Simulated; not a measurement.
System: C4H10Si2, charge 0, multiplicity 1. SMILES: C1[SiH2]CC[SiH2]C=1
Coordinates optimised at B3LYP-D3(BJ)/def2-TZVP:
```xyz
16

C      1.4791     0.8532    -0.1146
C      0.4052     1.6339    -0.3083
Si    -1.3665     1.0300    -0.2898
C     -1.3746    -0.8516    -0.3091
C     -0.3652    -1.4448     0.6996
Si     1.4080    -0.9751     0.2804
H      2.4650     1.3149    -0.1751
H      0.5716     2.6931    -0.5064
H     -2.0850     1.5810    -1.4666
H     -2.0526     1.5372     0.9281
H     -2.3871    -1.2114    -0.1048
H     -1.1342    -1.1837    -1.3242
H     -0.5842    -1.0844     1.7099
H     -0.4509    -2.5344     0.7418
H      2.3220    -1.2682     1.4134
H      1.8865    -1.7565    -0.8908
```

Computed values are from the program. Valence correlation only, unless marked. Open shells are spin-unrestricted. Spin-orbit coupling is left out. No relativistic terms. Basis-set limits of correlation are two-point, X^-3; Hartree-Fock from the larger set.

- atomisation energy De = 1460.9 kcal/mol at CCSD(T)/CBS(cc-pV(T+d)Z,cc-pV(Q+d)Z)
- total energy = -736.3646 Eh at CCSD(T)/CBS(cc-pV(T+d)Z,cc-pV(Q+d)Z)
- dipole moment = 0.28 D at CCSD(T)/aug-cc-pV(D+d)Z
- T1 diagnostic = 0.012 at CCSD/cc-pV(Q+d)Z
